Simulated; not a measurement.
Species: Si2+. Configuration: [Ne] 3s2. All-electron calculation, Dirac Kohn-Sham, LDA (Slater exchange, VWN5 correlation), spin-unpolarised, spherical densities, finite nucleus; Fermi nuclear charge, rms radius 3.1224 fm. Program: a radial shooting solver on a logarithmic mesh with Libxc functionals.

Normalised radial functions P(r) = r R(r) (large component), r in bohr:

| r | 2s1/2 | 2p1/2 | 3s1/2 |
|---|---|---|---|
| 0.00405 | 0.1048 | 0.0016 | 0.0337 |
| 0.005149 | 0.1310 | 0.0025 | 0.0422 |
| 0.006598 | 0.1642 | 0.0040 | 0.0529 |
| 0.008388 | 0.2032 | 0.0062 | 0.0654 |
| 0.01066 | 0.2497 | 0.0098 | 0.0804 |
| 0.01366 | 0.3059 | 0.0155 | 0.0984 |
| 0.01737 | 0.3678 | 0.0243 | 0.1184 |
| 0.02208 | 0.4354 | 0.0377 | 0.1400 |
| 0.02807 | 0.5048 | 0.0580 | 0.1623 |
| 0.03597 | 0.5713 | 0.0898 | 0.1834 |
| 0.04573 | 0.6195 | 0.1354 | 0.1986 |
| 0.05813 | 0.6365 | 0.2008 | 0.2033 |
| 0.0745 | 0.6003 | 0.2954 | 0.1904 |
| 0.0947 | 0.4914 | 0.4182 | 0.1534 |
| 0.1204 | 0.2916 | 0.5739 | 0.0864 |
| 0.153 | -0.0043 | 0.7581 | -0.0118 |
| 0.1961 | -0.3918 | 0.9624 | -0.1383 |
| 0.2493 | -0.7939 | 1.1451 | -0.2639 |
| 0.317 | -1.1419 | 1.2740 | -0.3590 |
| 0.4062 | -1.3507 | 1.3084 | -0.3820 |
| 0.5163 | -1.3462 | 1.2212 | -0.2970 |
| 0.6564 | -1.1435 | 1.0223 | -0.0975 |
| 0.8344 | -0.8174 | 0.7520 | 0.1870 |
| 1.069 | -0.4694 | 0.4648 | 0.4970 |
| 1.359 | -0.2163 | 0.2406 | 0.7201 |
| 1.728 | -0.0750 | 0.0984 | 0.7908 |
| 2.214 | -0.0173 | 0.0286 | 0.6818 |
| 2.815 | -0.0026 | 0.0059 | 0.4604 |
| 3.579 | -0.0002 | 0.0007 | 0.2344 |
| 4.549 | 0.0000 | 0.0001 | 0.0850 |
| 5.83 | 0.0000 | 0.0000 | 0.0193 |
| 7.411 | 0.0000 | 0.0000 | 0.0028 |

2s1/2: eigenvalue -160.07 eV, 1 radial node at r = 0.153 bohr, <r> = 0.570 bohr, 90 % of the charge inside 0.898 bohr. 2p1/2: eigenvalue -117.42 eV, 0 radial nodes, <r> = 0.536 bohr, 90 % of the charge inside 0.901 bohr. 3s1/2: eigenvalue -28.660 eV, 2 radial nodes at r = 0.149, 0.717 bohr, <r> = 1.95 bohr, 90 % of the charge inside 2.90 bohr.

Timing: the calculation behind this took 0.09 s (wall time) on one thread (processor not recorded).
